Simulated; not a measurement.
Reaction (substitution at a C–C bond): `BCC(F)S` + H₂Se → `FC(S)[SeH]` + `BC`

Program: an electronic-structure code. Geometries: PBE0-D4/def2-TZVP. ΔE: electronic, gas phase. CCSD(T)/CBS adds triple-zeta CCSD(T) − MP2 to the extrapolated MP2 energy (def2 sets, frozen cores). This one scheme is used for every species. For Se outer-core shells are correlated without core-valence functions, which leaves a few kJ/mol of doubt a bond. Scalar relativity is left out up to krypton. Each species was taken in one conformer, which may not be the lowest. Close contacts that the SMILES don't draw, and that count in the energies: S···B 2.15 Å in `BCC(F)S`.

```csv
species,SCS-MP2/def2-TZVPP energy (Eh)
`BCC(F)S`,-601.82051
H₂Se,-2401.28007
`FC(S)[SeH]`,-2937.32195
`BC`,-65.76813
```

(1) Work out ΔE.

Largest T1 diagnostic among the species: 0.012.

## Answers

(1) ΔE = (-2937.32195) + (-65.76813) − (-601.82051) − (-2401.28007) = 0.01050 Eh = +27.6 kJ/mol. CCSD(T)/CBS gives +31.3 kJ/mol.

In def2-TZVPP, CCSD(T) changes the Hartree–Fock value by +38.0 kJ/mol (the triples alone add +5.8 kJ/mol) and MP2 changes it by +39.2 kJ/mol. The D4 term adds +4.4 kJ/mol with B3LYP and +2.4 kJ/mol with PBE0; it sums over pairs of atoms, weighted by their polarisabilities, and B3LYP, whose exchange is more repulsive, gets the larger term.

B3LYP here is the variant with VWN-RPA as its local correlation; programs differ in this.

Wall times of runs on species here (3 to 11 atoms): PBE0-D4/def2-TZVPP single point (4 runs), 0.56 to 7 s each; CCSD(T)/def2-TZVPP single point (4 runs), 1.4 s to 2.9 min each. They ran on 2 to 4 threads of various AMD EPYC, Arm Neoverse and Intel Xeon processors (where recorded). Some hosts were shared, and the program was a development build.
